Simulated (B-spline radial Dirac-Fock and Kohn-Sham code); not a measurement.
## Binding energies of Pu⁸⁴⁺

System: plutonium as Pu⁸⁴⁺ in the configuration [He] 2s2 2p6; nuclear rms radius 5.8948 fm (A = 244).

The run's input, task.json:

```json
{"items": [{
  "Z": 94,
  "q": 84,
  "cfg": [[1, 0, 2], [2, 0, 2], [2, 1, 6]],
  "A": 244,
  "rrms": 5.8948,
  "do": ["binding"]
}]}
```

Command: `python xray_run.py task.json out`

Calculated with an atomic code on a B-spline grid, using ΔSCF Dirac-Fock with Breit, self-energy and vacuum polarisation, finite nucleus, configuration average. Correlation and solid-state effects are left out. Energies are counted from the vacuum level.

All terms are in eV, carry their sign (relaxation lowers the binding energy) and add up to the binding energy; ⟨r⟩ is the mean radius of the orbital in the initial state.

| subshell | −ε (Koopmans) | relaxation | Gaunt | retardation | QED | binding energy | ⟨r⟩ (bohr) |
| --- | --- | --- | --- | --- | --- | --- | --- |
| 1s | 131632.3 | -28.78 | -536.58 | 45.99 | -278.66 | 130834.3 | 0.013 |
| 2s | 31657.1 | -3.27 | -63.41 | 4.02 | -48.76 | 31545.7 | 0.054 |
| 2p1/2 | 30949.1 | -5.67 | -110.42 | 8.75 | -5.40 | 30836.4 | 0.044 |
| 2p3/2 | 26542.5 | -3.14 | -65.50 | 16.15 | -7.50 | 26482.5 | 0.054 |

For the deepest level, K (1s), the Breit terms make up -0.375 % of the binding energy, QED -0.213 % and orbital relaxation -0.022 %.

Spin-orbit splittings: 2p 4353.9 eV.

Going to the tabulated ground configuration of the next ion removes an electron from L3 (2p3/2), computed at 26482.5 eV. NIST lists 26480 ± 200 eV as the ionisation energy of this species (theoretical), -2.53 eV from the computed value, within the stated uncertainty.
